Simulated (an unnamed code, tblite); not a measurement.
Two members of one family (Series Co(CO)4X), computed with the unnamed code in the gas phase. Binding counts from free atoms in the multiplicity of their measured ground term, without zero-point energy. Singlets are spin-restricted. Names give formal oxidation states. A dash marks a value that wasn't run or was left out as unsound. The structures are stationary points that may keep the symmetry of their start.

First: CoF(CO)4 (singlet, charge 0, r2SCAN-D4/def2-SVP geometry).

| atom | x (Å) | y (Å) | z (Å) |
| --- | --- | --- | --- |
| Co1 | 0.009 | -0.066 | 0.025 |
| F2 | 0.238 | -1.796 | 0.669 |
| C3 | -0.208 | 1.568 | -0.585 |
| O4 | -0.349 | 2.633 | -0.982 |
| C5 | -1.518 | -0.758 | -0.688 |
| O6 | -2.433 | -1.324 | -1.070 |
| C7 | 1.593 | -0.392 | -0.815 |
| O8 | 2.580 | -0.735 | -1.273 |
| C9 | 0.028 | 0.373 | 1.792 |
| O10 | 0.060 | 0.496 | 2.927 |

```
              level  HOMO (eV)  LUMO (eV)  gap (eV)  vertical IE (eV)  binding per atom (eV)
    PBE-D4/def2-SVP      -6.11      -3.67      2.44                 –                   5.94
   PBE-D4/def2-TZVP      -6.43      -3.98      2.46              9.32                   5.79
r2SCAN-D4/def2-TZVP      -6.70      -3.82      2.88              9.31                   5.47
   PBE0-D4/def2-SVP      -7.66      -2.00      5.66                 –                   5.38
  PBE0-D4/def2-TZVP      -7.87      -2.25      5.62              9.11                   5.29
```

Metal–donor distances: 1 × F 1.86 Å, 4 × C 1.76 to 1.82 Å. The relaxed triplet lies at 0.16 eV (PBE0-D4/def2-TZVP) to 0.94 eV (PBE-D4/def2-TZVP) from the singlet.

Second: CoH(CO)4 (singlet, charge 0, r2SCAN-D4/def2-SVP geometry).

```xyz
10

Co    0.044   -0.042   -0.028
H     1.004   -0.975   -0.645
C    -1.119    1.089    0.719
O    -1.865    1.814    1.199
C    -0.980   -0.724   -1.309
O    -1.593   -1.201   -2.153
C     1.305    1.106   -0.522
O     2.152    1.799   -0.866
C     0.394   -1.081    1.370
O     0.660   -1.785    2.236
```

**Question.** What does the change do? Estimate second minus first.

**Answer.** 
| level | Δ HOMO (eV) | Δ LUMO (eV) | Δ gap (eV) | Δ vertical IE (eV) | Δ binding per atom (eV) |
| --- | --- | --- | --- | --- | --- |
| PBE-D4/def2-SVP | -0.21 | 1.44 | 1.65 | – | -0.06 |
| PBE-D4/def2-TZVP | -0.10 | 1.51 | 1.61 | 0.05 | -0.05 |
| r2SCAN-D4/def2-TZVP | -0.02 | 1.47 | 1.50 | -0.02 | -0.04 |
| PBE0-D4/def2-SVP | 0.09 | 1.06 | 0.97 | – | -0.04 |
| PBE0-D4/def2-TZVP | 0.15 | 1.16 | 1.00 | -0.14 | -0.04 |

Metal–donor distances: 1 × H 1.47 Å, 4 × C 1.78 to 1.79 Å. The relaxed triplet lies at 1.47 eV (r2SCAN0-D4/def2-TZVP) to 2.30 eV (PBE-D4/def2-TZVP) from the singlet.

Cost (inputs of 10 atoms), on Arm Neoverse V2: PBE-D4/def2-SVP single point in the unnamed code (2 runs), 1.6 s each on 4 threads; PBE0-D4/def2-SVP single point in the unnamed code (2 runs), 2.5 to 2.6 s each on 4 threads; PBE-D4/def2-TZVP single point in the unnamed code (6 runs), 3.6 to 21 s each on 4 threads; r2SCAN-D4/def2-SVP relaxation in the unnamed code (2 runs), 18 to 24 s each on 4 threads; r2SCAN0-D4/def2-TZVP single point in the unnamed code (2 runs), 12 to 30 s each on 4 threads; PBE0-D4/def2-TZVP single point in the unnamed code (6 runs), 8 to 95 s each on 4 threads. This isn't a like-for-like benchmark. The hosts were shared with other jobs. The unnamed code was a development build.
